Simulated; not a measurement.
Results of a calculation; reference values are marked as such.
Pm, 61 electrons, occupied as [Kr] 4d10 4f5 5s2 5p5.75 6s2 6p0.25 (fractional occupations, a model configuration).

Level of theory: Dirac Kohn-Sham, PBE, spin-unpolarised, spherical densities, point nucleus; open shells fill j = l - 1/2 first (a radial shooting solver on a logarithmic mesh with Libxc functionals).

Energy parts (hartree):
| part | energy |
|---|---|
| total | -10026.9845 |
| kinetic | 10843.7937 |
| electron-nucleus | -24532.6398 |
| Hartree | 3891.4939 |
| exchange-correlation | -229.6322 |

Orbitals (lengths in bohr, moments of r in powers of bohr; <r^-3> diverges for s and p1/2; r(90%) holds 90 % of the orbital's charge):
orbital  occ.  eigenvalue (hartree)  <r^-3>   <1/r>  r(90%)      <r^2>  small-component weight
1s1/2       2             -1653.067       -   67.44  0.0419  0.0007316                5.13e-02
2s1/2       2             -268.6692       -   15.99   0.153    0.01150                1.12e-02
2p1/2       2             -254.4080       -   15.97   0.136   0.008390                1.13e-02
2p3/2       4             -233.8189    8410   14.30   0.144   0.009637                1.05e-02
3s1/2       2             -58.61103       -   5.804   0.382    0.07744                3.51e-03
3p1/2       2             -52.50115       -   5.718   0.375    0.07255                3.45e-03
3p3/2       4             -48.36100    1742   5.297   0.393    0.07983                3.24e-03
3d3/2       4             -37.75116   289.4   5.169   0.366    0.06448                3.12e-03
3d5/2       6             -36.85399   260.3   5.063   0.371    0.06653                3.06e-03
4s1/2       2             -11.68470       -   2.414   0.852     0.3970                1.10e-03
4p1/2       2              -9.36109       -   2.308   0.885     0.4211                1.02e-03
4p3/2       4              -8.45833   380.7   2.167   0.927     0.4614                9.53e-04
4d3/2       4              -4.63945   52.93   1.946    1.03     0.5414                7.96e-04
4d5/2       6              -4.47909   47.04   1.911    1.04     0.5576                7.77e-04
5s1/2       2              -1.58073       -  0.9239    2.07      2.329                2.31e-04
5p1/2       2              -0.95910       -  0.8107    2.38      2.992                1.81e-04
5p3/2    3.75              -0.83786   50.44  0.7606    2.52      3.347                1.63e-04
6s1/2       2              -0.14511       -  0.2948    6.26      20.55                2.58e-05
4f5/2       5              -0.12937   5.613   1.313    1.84      1.522                4.05e-04
4f7/2       0              -0.11210   5.407   1.295    1.89      1.597                3.96e-04
5d3/2       0              -0.09540   2.491  0.4393    4.99      11.43                5.55e-05
5d5/2       0              -0.08815   2.126  0.4257    5.16      12.21                5.22e-05
6p1/2    0.25              -0.05891       -  0.2213    8.47      36.44                1.41e-05
6p3/2       0              -0.05157   3.069  0.2091    8.95      40.72                1.27e-05

The highest occupied level is 6p1/2 at -1.603 eV. The configuration is held as typed, so some empty levels lie below it. Summed over all electrons, <r^2> = 91.36 bohr^2, which gives a Langevin (diamagnetic) susceptibility term of -72.4 x 10^-6 cm^3/mol. The density falls to 0.001 e/bohr^3 at r = 5.41 bohr.

Run time: the run behind this took 0.26 s of wall time on one thread (processor not recorded).
